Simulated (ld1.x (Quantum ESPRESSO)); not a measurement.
## neon: RRKJ pseudisation with revPBE, scalar-relativistic reference atom.

Input for ld1.x (Quantum ESPRESSO) 7.5:

```
&input
   title='Ne', zed=10., rel=1, dft='REVPBE', iswitch=3,
   config='[He] 2s2 2p6',
   nld=2, rlderiv=0.90, eminld=-5.0, emaxld=5.0, deld=0.02
 /
 &inputp
   pseudotype=2, tm=.false., rho0=0.02, lloc=1,
   nlcc=.true., new_core_ps=.true., rcore=0.30,
   file_pseudopw='Ne.UPF', file_wfcaegen='ae.wfc', file_wfcncgen='nc.wfc', file_beta='beta', file_chi='chi'
 /
2
2S  1  0   2.00   0.00  0.40  0.40  0.0
2P  2  1   6.00   0.00  0.80  0.80  0.0
 &test
   configts(1)='2s2 2p6'
 /
```

Command:

```bash
ld1.x < Ne.in > Ne.out
```

Resulting log (shortened: banner, matrices, multipoles, cross overlaps and the repeated all-electron block are left out):

```
[... start of the log left out ...]
     Etot =    -258.166358 Ry,    -129.083179 Ha,   -3512.532248 eV

     Ekin =     258.100197 Ry,     129.050098 Ha,    3511.632070 eV
     Encl =    -623.170869 Ry,    -311.585435 Ha,   -8478.671611 eV
     Eh   =     131.834285 Ry,      65.917143 Ha,    1793.696826 eV
     Exc  =     -24.929971 Ry,     -12.464985 Ha,    -339.189532 eV

     normalization and overlap integrals

     s(1S/1S) =  1.000000  <r> =   0.1578  <r2> =    0.0336  r(max) =   0.1025
     s(2S/2S) =  1.000000  <r> =   0.8960  <r2> =    0.9804  r(max) =   0.6770
     s(2P/2P) =  1.000000  <r> =   0.9814  <r2> =    1.2983  r(max) =   0.6203

     ------------------------ End of All-electron run ------------------------

     --------------------- Generating NC pseudopotential ---------------------

      Generating local pot.: lloc=1, matching radius rcloc =   0.8000

      Computing core charge for nlcc:

       r > 0.30 : true rho core
      Core charge pseudized with two Bessel functions
      Integrated core pseudo-charge :   1.18
     Message from routine compute phi:
     negative determinant

      ld=   4.033754 f2ae 14.291403 faenor  0.061098
           0        1114        1113   99.227471560502622

 %%%%%%%%%%%%%%%%%%%%%%%%%%%%%%%%%%%%%%%%%%%%%%%%%%%%%%%%%%%%%%%%%%%%%%%%%%%%%%
     Error in routine compute_chi (1):
     n is too large
 %%%%%%%%%%%%%%%%%%%%%%%%%%%%%%%%%%%%%%%%%%%%%%%%%%%%%%%%%%%%%%%%%%%%%%%%%%%%%%

     stopping ...
```

The run stopped because the Bessel-function wave could not be built (negative determinant in compute_phi), and the routine for χ then failed on it.

The run took about 0.08 s on one core of a shared server CPU.
